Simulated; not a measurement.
Coupled-cluster diagnostics for AlMe2(k2-BH4) (C2H10AlB).

Geometry of the singlet (B3LYP-D4/def2-SVP):

Cartesian coordinates in Å:
```
Al -0.1669 -0.0579 -0.0541
B 1.8204 0.6291 0.5919
C -0.3067 -0.7124 -1.8865
C -1.5977 0.0541 1.2674
H -0.6396 -1.7650 -1.9092
H 0.6520 -0.6530 -2.4267
H -1.0526 -0.1354 -2.4610
H -1.2440 0.4439 2.2356
H -2.0525 -0.9357 1.4490
H -2.4117 0.7136 0.9176
H 2.7515 0.5896 -0.1760
H 1.9807 1.0456 1.7139
H 1.3595 -0.5658 0.6923
H 0.9075 1.3494 0.0458
```

Correlated methods freeze 8 core orbitals.

(1) Estimate the CCSD(T) correlation energy, the shares of MP2 and (T), T1 and the reference's ⟨S²⟩ for: charge 0, singlet, own geometry in def2-TZVP; and the rough time on 2 threads of Arm Neoverse V1 on a shared host.

Answers

(1) 
```tsv
state	basis	correlation (eV)	MP2 share (%)	(T) share (%)	T1	⟨S²⟩ (pure)	wall time
charge 0, singlet, own geometry	def2-TZVP	-17.596	86.8	3.3	0.010	0.00 (0.00)	55 s
```
Customary marks for T1 are 0.02 (closed shells), 0.045 (open shells) and about 0.05 (3d metals). T1 stays under 0.02 throughout.
